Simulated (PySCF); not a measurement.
# Where the electron goes

AlMe2(nacnacH), C₅H₁₁AlN₂.
Cartesian coordinates in Å at the PBE0-D3(BJ)/def2-SVP level; atoms count from 1:
```xyz
19
C5H11AlN2 angstrom
Al     0.6388   -0.0101    0.4565
C      0.4887   -0.0513    2.4231
H     -0.5547    0.0412    2.7704
H      1.0640    0.7610    2.9018
H      0.8850   -0.9935    2.8422
C      2.4527   -0.0064   -0.3187
H      2.4437   -0.1030   -1.4179
H      3.0775   -0.8272    0.0756
H      2.9943    0.9276   -0.0835
N     -0.4446    1.4051   -0.3088
C     -1.5184    1.2575   -1.0594
C     -2.0754    0.0385   -1.4552
C     -1.5386   -1.2005   -1.0926
N     -0.4671   -1.3866   -0.3485
H     -0.2084    2.3789   -0.1416
H     -2.0240    2.1687   -1.4094
H     -2.9685    0.0545   -2.0782
H     -2.0604   -2.0930   -1.4660
H     -0.2472   -2.3681   -0.2051
```

Computed with TDDFT CAM-B3LYP/def2-SVPD, vertical, gas phase, core orbitals frozen in the response (PySCF 2.14.0, density-fitted response routines).

Frontier orbitals with the atoms that hold most of them (Löwdin shares over 4%, at most four atoms; ? is withheld):

| orbital | ε (eV) | atoms |
| --- | --- | --- |
| HOMO-3 | -10.62 | N14 20%, N10 20%, C13 9%, C11 9% |
| HOMO-2 | -9.46 | C2 24%, C6 24%, Al1 17%, N14 5% |
| HOMO-1 | -8.52 | ? |
| HOMO | ? | C12 22%, N10 14%, N14 14%, C2 10% |
| LUMO | -0.39 | ? |
| LUMO+1 | 0.68 | Al1 42%, H15 7%, H19 7%, C11 6% |
| LUMO+2 | 1.56 | Al1 13%, H18 11%, C13 10%, C12 10% |

Problem. Which atoms hold the LUMO, and with what shares?

Solution. C13 (bonded to C, N and H) 23%; C11 (bonded to C, N and H) 23%; N14 (bonded to Al, C and H) 16%; N10 (bonded to Al, C and H) 16%. By element: carbon 46% or more, nitrogen 33%.

Problem. Give the leading atoms of the HOMO-1.

Solution. C6 (bonded to Al and 3 H) 20%; C2 (bonded to Al and 3 H) 20%; Al1 (bonded to 2 C and 2 N) 14%; C12 (bonded to 2 C and H) 10%. By element: carbon 50% or more, aluminium 14%.

Problem. What is the HOMO energy, and the HOMO–LUMO gap?

Solution. ε(HOMO) = -7.34 eV; the gap is 6.95 eV (0.2552 hartree).

Problem. How does S1 compare with the orbital gap of 6.95 eV?

Solution. S1 is at 4.11 eV (f = 0.113), 2.83 eV below the gap, made of HOMO→LUMO (98%). Without the coupling terms of the response equations the lowest excitation would equal the gap.

Problem. Give energy, strength and leading configuration of S1, S2, S3 and S4, and follow the Löwdin shares of the leading atoms from the occupied to the empty orbital.

Solution. 
- S1 (4.11 eV, f 0.113), HOMO→LUMO (98%): C12 22% → at most 17%, N10 14% → 16%, C13 at most 10% → 23%, C11 at most 10% → 23%
- S2 (5.41 eV, f 0.0043), HOMO→LUMO+1 (90%): C12 22% → at most 6%, N10 14% → at most 6%, Al1 at most 10% → 42%, H15 at most 10% → 7%
- S3 (5.53 eV, f 0.084), HOMO-1→LUMO (99%): C6 20% → at most 17%, C2 20% → at most 17%, C13 at most 11% → 23%, C11 at most 11% → 23%
- S4 (6.15 eV, f 0.0000), HOMO-2→LUMO (84%): C2 24% → at most 17%, C6 24% → at most 17%, C13 at most 6% → 23%, C11 at most 6% → 23%

Löwdin shares depend on the basis, the more so with diffuse functions.

The run took 91 s (grids of density and orbitals included) on an AMD EPYC 7R43 with one thread, no GPU, shared host with 256 logical CPUs at a one-minute load of 159, and the process peaked at 1.2 GiB of memory.

One conformer stands for the species.
